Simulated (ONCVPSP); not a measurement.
## Pseudopotential generation for hydrogen: ONCV, LDA (Perdew-Wang 92), non-relativistic.

The input file (ONCVPSP 4.0.1):

```
# ATOM AND REFERENCE CONFIGURATION
# atsym  z   nc   nv     iexc    psfile
  H 1.00    0    1  -001012      upf
#
#   n    l    f
    1    0    1.00
#
# PSEUDOPOTENTIAL AND OPTIMIZATION
# lmax
    1
#
#   l,   rc,      ep,       ncon, nbas, qcut
    0    1.25    0.00    4    8    5.70
    1    1.25    0.46    5    8    6.20
#
# LOCAL POTENTIAL
# lloc, lpopt,  rc(5),   dvloc0
    0    5    1.25    0.00
#
# VANDERBILT-KLEINMAN-BYLANDER PROJECTORs
# l, nproj, debl
    0    0    0.80
    1    2    3.20
#
# MODEL CORE CHARGE
# icmod, fcfact, rcfact
    0    0.00    0.00
#
# LOG DERIVATIVE ANALYSIS
# epsh1, epsh2, depsh
   -2.00    5.00    0.02
#
# OUTPUT GRID
# rlmax, drl
    6.00    0.01
#
# TEST CONFIGURATIONS
# ncnf
    1
# nvcnf
#   n    l    f
    1
    1    0    0.50
#
```

Command:

```bash
oncvpspnr.x < H.dat > H.out
```

Resulting log (shortened: citation, most of the input echo, consistency checks and plot data are left out):

```
ONCVPSP  (Optimized Norm-Conservinng Vanderbilt PSeudopotential)
scalar-relativistic version 4.0.1

#   n    l    f        energy (Ha)
    1    0    1.00    -2.3345684E-01

Reference configufation results
  iterations    20
  all-electron total energy (Ha)   -4.45666650D-01

Begin loop to  construct optimized pseudo wave functions
and semi-local pseudopoentials for all angular momenta

Calculating optimized projector #   1

 for l=   0

    Fraction of norm inside rc  0.401031
    Optimizing pswf for qcut=   5.69 a_B^-1,  ecut=  16.19 Ha
    Residual kinetic energy error=  2.00D-04 Ha

    Energy error per electron        Cutoff
         Ha          eV             Ha
         0.01000     0.27211        6.61
         0.00100     0.02721       12.30
         0.00010     0.00272       22.94
         0.00001     0.00027      100.20

   Wellstate for l =  1  n =  2
     eigenvalue =   0.4600
     asymptotic potential =   0.9600
     half-point radius =  3.1137

   Wellstate for l =  1  n =  4
     eigenvalue =   3.6600
     asymptotic potential =   4.1600
     half-point radius =  3.0190

Calculating optimized projector #   1

 for l=   1

    Fraction of norm inside rc  0.081646
    Optimizing pswf for qcut=   6.19 a_B^-1,  ecut=  19.18 Ha
    Residual kinetic energy error=  9.78D-06 Ha

    Energy error per electron        Cutoff
         Ha          eV             Ha
         0.01000     0.27211        2.27
         0.00100     0.02721        5.14
         0.00010     0.00272       11.66
         0.00001     0.00027       19.16

Calculating optimized projector #   2

 for l=   1

    Fraction of norm inside rc  0.128842
    Optimizing pswf for qcut=   6.19 a_B^-1,  ecut=  19.18 Ha
    Residual kinetic energy error=  2.30D-04 Ha

    Energy error per electron        Cutoff
         Ha          eV             Ha
         0.01000     0.27211        7.46
         0.00100     0.02721       13.80
         0.00010     0.00272       21.45
         0.00001     0.00027       32.00

Construct Vanderbilt / Kleinmman-Bylander projectors

B matrix Hermiticity error, ll=   1
   1   2    5.6221E-09

  Orthonormal projector coefficients  3.3799E-01 -1.9999E-01

Pseudoatom total energy   -0.445089

Diagnostic tests using Vanderbilt-Kleinman-Bylander pseudopotentials
  1 or more projectors used as specified by nproj input data

   l    rcore       rmatch      e in        delta e   norm test  slope test

   0   1.2512710   1.2892623  -0.2334568   0.0000000   1.0000000   1.0000000

   1   1.2512710   1.2892623   0.4600000   0.0000001   1.0000000   1.0000000
   1   1.2512710   1.2892623   3.6600000   0.0000000   1.0000000   1.0000000

 Testing for bound ghosts
   n   l    E NL Schr. Eq   E Basis Diag.   E Cutoff

 Testing for highly-localized positive-energy ghosts
       l    <radius>/rc     E Basis Diag.   E Cutoff

Test configuration 0

   n   l     f        eae           eps        diff
   1   0  1.0000   -0.23345684   -0.23345684    0.00D+00

    Total energies and differences
      AE_ref= -4.45666650D-01  AE_tst= -4.45666650D-01  dif=  0.00D+00
      PS_ref= -4.45088519D-01  PS_tst= -4.45088519D-01  dif= -1.11D-16
      PSP excitation error=  1.11D-16

Test configuration 1

   n   l     f        eae           eps        diff
   1   0  0.5000   -0.45310079   -0.45262718    4.74D-04

    Total energies and differences
      AE_ref= -4.45666650D-01  AE_tst= -2.75086535D-01  dif=  1.71D-01
      PS_ref= -4.45088519D-01  PS_tst= -2.74590826D-01  dif=  1.70D-01
      PSP excitation error=  8.24D-05
```

oncvpspnr.x prints “scalar-relativistic version” in its banner although the run is non-relativistic.

The run took about 1.1 s on one core of a shared server CPU.
